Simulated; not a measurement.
Values are calculated unless marked as measured or tabulated.
Zr V, 36 electrons, occupied as [Ar] 3d9.5 4s2 4p6 5p0.5 (fractional occupations, a model configuration).

Code: a radial shooting solver on a logarithmic mesh with Libxc functionals. Model: scalar-relativistic Kohn-Sham, PBEsol, spin-unpolarised, spherical densities, point nucleus.

Energy parts (eV):
total: -97690.282
kinetic: 100449.051
electron-nucleus: -233358.163
Hartree: 38210.147
exchange-correlation: -2991.317

Orbitals (lengths in bohr, moments of r in powers of bohr; <r^-3> diverges for s and p1/2):
\begin{tabular}{lrrrrrr}
orbital & occ. & eigenvalue (eV) & <r^2> & <1/r> & <r^4> & <r^-3> \\ \hline
1s & 2 & -17872.58 & 0.001854 & 41.24 & 8.886e-06 & - \\
2s & 2 & -2528.802 & 0.03119 & 9.246 & 0.001675 & - \\
2p & 6 & -2262.042 & 0.02456 & 9.010 & 0.001202 & 2152 \\
3s & 2 & -460.4511 & 0.2391 & 3.154 & 0.08884 & - \\
3p & 6 & -373.5159 & 0.2460 & 2.998 & 0.09920 & 350.7 \\
3d & 9.5 & -231.1949 & 0.2412 & 2.765 & 0.1139 & 45.98 \\
4s & 2 & -101.1631 & 1.538 & 1.163 & 3.506 & - \\
4p & 6 & -77.7803 & 1.870 & 1.043 & 5.334 & 52.34 \\
5p & 0.5 & -28.8287 & 10.08 & 0.4383 & 142.8 & 10.90 \\
\end{tabular}

The highest occupied level is 5p at -28.829 eV. Summed over all electrons, <r^2> = 23.79 bohr^2, which gives a Langevin (diamagnetic) susceptibility term of -18.8 x 10^-6 cm^3/mol. The density falls to 0.001 e/bohr^3 at r = 3.61 bohr.

Time and hardware: the run behind this needed 0.14 s on one thread (processor not recorded).
